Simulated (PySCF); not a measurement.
Cl3H4NSi2. Atoms are numbered in the order given.

```xyz
10

Si    -2.5540     0.0986     0.9770
N     -1.0448     0.8595     0.5048
Si     0.3483     0.1066    -0.1180
Cl     1.1075    -1.2868     1.1789
Cl     1.7554     1.5561    -0.4518
Cl    -0.0347    -0.8794    -1.8732
H     -2.3904    -1.3578     0.7140
H     -3.6929     0.6404     0.1788
H     -2.8366     0.3305     2.4242
H     -0.9670     1.8683     0.6069
```
Charge 0, spin multiplicity 1.

Coordinates come from a PBE0-D3(BJ)/def2-SVP optimisation. Other conformers were not sampled.

These are PBE0/def2-TZVP in PySCF values and carry that method's errors.

Atomic charges (e):

| atom | IAO | meta-Löwdin |
|---|---|---|
| Si1 | 0.76 | 0.61 |
| N2 | -0.97 | -0.81 |
| Si3 | 1.18 | 1.05 |
| Cl4 | -0.30 | -0.28 |
| Cl5 | -0.29 | -0.27 |
| Cl6 | -0.30 | -0.28 |
| H7 | -0.11 | -0.08 |
| H8 | -0.13 | -0.10 |
| H9 | -0.13 | -0.10 |
| H10 | 0.29 | 0.26 |

Computed Mayer and Wiberg (Löwdin basis) orders of the bonds:
```tsv
bond	Mayer	Wiberg
Si1–N2	1.05	1.36
N2–Si3	1.23	1.48
Si3–Cl4	1.19	1.83
Si3–Cl5	1.19	1.83
Si3–Cl6	1.19	1.83
Si1–H7	0.96	0.95
Si1–H8	0.95	0.96
Si1–H9	0.95	0.96
N2–H10	0.88	0.87
```
